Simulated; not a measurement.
Program: an electronic-structure code. Geometries: PBE0-D4/def2-TZVP. ΔE: electronic, gas phase. CCSD(T)/CBS adds triple-zeta CCSD(T) − MP2 to the extrapolated MP2 energy (def2 sets, frozen cores). This one scheme is used for every species. def2 core potentials past Kr. For Y outer-core shells are correlated without core-valence functions, which leaves a few kJ/mol of doubt a bond. Each species was taken in one conformer, which may not be the lowest.

Consider the ligand exchange at a Y–N bond: `[NH2][Y]([OH])[OH]` + `CNC` → `C[N](C)[Y]([OH])[OH]` + NH₃.

```tsv
species	CCSD(T)/CBS(def2) energy (Eh)
`[NH2][Y]([OH])[OH]`	-245.87981
`CNC`	-135.00321
`C[N](C)[Y]([OH])[OH]`	-324.37354
NH₃	-56.50880
```

Question: Work out ΔE.

Answer: ΔE = (-324.37354) + (-56.50880) − (-245.87981) − (-135.00321) = 0.00068 Eh = +1.8 kJ/mol.

Largest T1 diagnostic among the species: 0.014.

From BLYP to BHLYP (50 % exact exchange), in def2-TZVPP and without D4, ΔE moves by +3.7 kJ/mol. At CCSD(T), def2-SVP lies −4.7 kJ/mol from the extrapolated value and def2-TZVPP −2.7 kJ/mol.

Wall times of runs on species here: PBE0-D4/def2-TZVP vibrational analysis (4 runs), 7.5 to 77 s each. They ran on 2 to 4 threads of AMD EPYC 7R13 (where recorded), plus one NVIDIA H100 GPU for one of the runs. Some shared hosts and GPUs; development build.
